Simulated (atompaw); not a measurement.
## Cutoff test, Np (Z = 93), PAW (atompaw)

- Element: Np (Z = 93)
- Generator: atompaw 4.2.0.5
- Type: PAW
- Functional: LDA (PW92)
- Relativity: scalar-relativistic
- Frozen core: [Xe] 4f14 5d10
- Valence charge: 15
- Reference configuration: 5f4 6s2 6p6 6d1 7s1.5 7p0 (charge +0.5)
- Partial waves: 6s (bound): rc 2.15 bohr; 7s (bound): rc 2.60 bohr; 6p (bound): rc 2.65 bohr; 7p (bound, empty): rc 2.65 bohr; 6d (bound): rc 2.65 bohr; 6d channel at 1.3 Ry: rc 2.65 bohr; 5f (bound): rc 1.15 bohr; 5f channel at 0.2 Ry: rc 2.65 bohr
- Local potential: ultrasoft scheme with l = 4 at -0.5 Ry, radius 2.20 bohr
- Core correction: smooth core density matched at 1.35 bohr
- Augmentation charge: besselshape compensation charge, radius 2.30 bohr; PAW radius 2.65 bohr; waves and projectors: custom polynom gramschmidtortho

The pseudo-atom Hamiltonian at the reference potential is diagonalised in spherical Bessel functions j_l(qr) that vanish at 20 bohr, with q² up to the cutoff. All-electron valence levels (Ry): 6s -3.9084, 7s -0.5159, 6p -1.9929, 7p -0.2409, 6d -0.3792, 5f -0.5431.

How do the lowest levels (Ry) of each channel move with the cutoff, and are there ghosts?

```
cutoff (Ry)     s #1     s #2     p #1     p #2     p #3     d #1     d #2     f #1    f #2  Σ f·Δε (mRy)
          8  -3.9012  -0.5156  -1.9823  -0.2394  -0.0332  -0.3740  -0.0387   0.0174  0.1121        2325.5
         12  -3.9080  -0.5157  -1.9921  -0.2408  -0.0335  -0.3791  -0.0393   0.0172  0.1114        2247.1
         21  -3.9084  -0.5159  -1.9929  -0.2409  -0.0336  -0.3792  -0.0393   0.0171  0.1112        2241.3
         30  -3.9084  -0.5159  -1.9929  -0.2409  -0.0336  -0.3792  -0.0393   0.0168  0.0983        2239.6
         40  -3.9084  -0.5159  -1.9929  -0.2409  -0.0336  -0.3792  -0.0393  -0.1317  0.0175        1645.5
         50  -3.9084  -0.5159  -1.9929  -0.2409  -0.0336  -0.3792  -0.0393  -0.3614  0.0174         726.6
         70  -3.9084  -0.5159  -1.9929  -0.2409  -0.0336  -0.3792  -0.0393  -0.5250  0.0173          72.3
         90  -3.9084  -0.5159  -1.9929  -0.2409  -0.0336  -0.3792  -0.0393  -0.5403  0.0173          11.2
        110  -3.9084  -0.5159  -1.9929  -0.2409  -0.0336  -0.3792  -0.0393  -0.5408  0.0173           8.9
        160  -3.9084  -0.5159  -1.9929  -0.2409  -0.0336  -0.3792  -0.0393  -0.5429  0.0173           0.6
        200  -3.9084  -0.5159  -1.9929  -0.2409  -0.0336  -0.3792  -0.0393  -0.5430  0.0173           0.4
        400  -3.9084  -0.5159  -1.9929  -0.2409  -0.0336  -0.3792  -0.0393  -0.5431  0.0173           0.0
```

Result: no extra level below or beside the all-electron valence levels (s, p, d, f tested); 10 mRy is reached at 110 Ry and 1 mRy at 160 Ry.

The atompaw run behind this took 9.9 s on one thread (processor not recorded).
